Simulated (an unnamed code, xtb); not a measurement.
One start relaxed at several levels (xtb for GFN2-xTB, else the unnamed code in def2-TZVP; correlated levels with the program's default frozen cores; the unnamed code runs restricted): F2H2O2Si (intended: SMILES O[Si](O)(F)F), torsions set: H6-O1-Si2-F4 = 60 deg, F4-Si2-O3-H7 = -60 deg.

```xyz
7

O     -1.5108    -0.4540     0.5120
Si     0.0440     0.0902     0.0291
O      0.7683    -1.0766    -1.0006
F      1.0093     0.3129     1.3938
F     -0.1032     1.5531    -0.7969
H     -1.8583     0.2667     1.0955
H      1.6508    -0.6923    -1.2329
```
Charge 0, spin multiplicity 1.

MP2 started from a stationary point reached with PBE-D3(BJ)/def2-TZVP. The start has about C2v symmetry, which a relaxation tends to keep; saddle points are then followed down their imaginary modes, and whether a run stops on one can hang on numerical noise. Bonds are judged by distance (1.2 times the sum of covalent radii, 1.32 for bridging hydrogen, 1.5 where pieces are held stiffly; atoms across a flat four-ring of two O, N, S or halogen bridges, and doubly bridged s-block atoms, are not joined).

| level | first stationary point | lowering from it (kcal/mol) | final structure | point group | F–Si bonds (Å) | O–Si bonds (Å) | O–H bonds (Å) | lowest mode (cm⁻¹) | rough cost (core-s, shared machine) |
|---|---|---|---|---|---|---|---|---|---|
| GFN2-xTB | minimum | 0.0 | same bonds | C2v | 1.597 | 1.593 | 0.953 | 34 | - |
| PBE-D3(BJ) | first-order saddle, 126i cm⁻¹ | 0.1 | same bonds | C2 | 1.602 | 1.627 | 0.969 | 144 | 200 |
| MP2 | first-order saddle, 105i cm⁻¹ | 0.1 | same bonds | C2 | 1.586 | 1.615 | 0.962 | 128 | 2000 (from a pre-relaxed start) |

GFN2-xTB: Another start of this set ends 0.55 kcal/mol lower at this level (same bonds; that end against this one: another conformation, H–O–Si–O torsions 31/179° against 180°; C1).
PBE-D3(BJ): Another start of this set ends 0.19 kcal/mol lower at this level (same bonds; that end against this one: another conformation, H–O–Si–O torsions 41/165° against 155°; C1).
MP2: Another start of this set ends 0.29 kcal/mol lower at this level (same bonds; that end against this one: another conformation, H–O–Si–O torsions 38/167° against 158°; C1).
